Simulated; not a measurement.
This singlet lies 1.01 eV below the relaxed triplet at the level frozen-core CCSD(T)/6-31g // B3LYP-D3(BJ)/def2-TZVP.

A geometry relaxed with B3LYP-D3(BJ)/def2-TZVP, charge 0, multiplicity 1:

```xyz
10

B      0.3583     1.2327     0.1321
H     -2.0638     1.1636     0.1128
C     -1.1108     0.6566     0.0639
H      0.6884     2.3688     0.2537
C      1.2915    -0.0350     0.0027
C      0.4723    -1.0876    -0.1126
H      0.7646    -2.1261    -0.2209
C     -0.9827    -0.6687    -0.0756
H      2.3692    -0.1127    -0.0001
H     -1.7869    -1.3916    -0.1560
```

Task: Write the SMILES of this molecule.

Result: `B1C=CC=C1`
